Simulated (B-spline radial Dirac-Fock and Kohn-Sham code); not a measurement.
## Magnetic form factor of the 5d shell of Bh³⁴⁺

System: bohrium as Bh³⁴⁺, configuration [Xe] 4f14 5d5 (predicted ground configuration).

These are calculated numbers from a B-spline atomic structure program; the model is Dirac-Fock densities. ⟨j_K⟩ is the integral of the 5d radial density with the spherical Bessel function j_K(4πsr), s = sin θ/λ.

| s (Å⁻¹) | ⟨j0⟩ | ⟨j2⟩ | ⟨j4⟩ |
| --- | --- | --- | --- |
| 0 | 1.0000 | 0.0000 | 0.0000 |
| 0.04 | 0.9957 | 0.0017 | 0.0000 |
| 0.05 | 0.9932 | 0.0027 | 0.0000 |
| 0.06 | 0.9903 | 0.0039 | 0.0000 |
| 0.08 | 0.9828 | 0.0069 | 0.0000 |
| 0.1 | 0.9732 | 0.0107 | 0.0000 |
| 0.12 | 0.9616 | 0.0152 | 0.0001 |
| 0.16 | 0.9326 | 0.0266 | 0.0002 |
| 0.2 | 0.8964 | 0.0406 | 0.0006 |
| 0.26 | 0.8302 | 0.0657 | 0.0016 |
| 0.33 | 0.7386 | 0.0990 | 0.0040 |
| 0.42 | 0.6065 | 0.1438 | 0.0096 |
| 0.53 | 0.4395 | 0.1933 | 0.0213 |
| 0.68 | 0.2342 | 0.2364 | 0.0460 |
| 0.86 | 0.0622 | 0.2381 | 0.0832 |
| 1.1 | -0.0259 | 0.1708 | 0.1249 |
| 1.4 | 0.0020 | 0.0592 | 0.1318 |

Radial moments of the shell: ⟨r²⟩ = 0.3676, ⟨r⁴⟩ = 0.1871, ⟨r⁶⟩ = 0.1202 in powers of bohr.
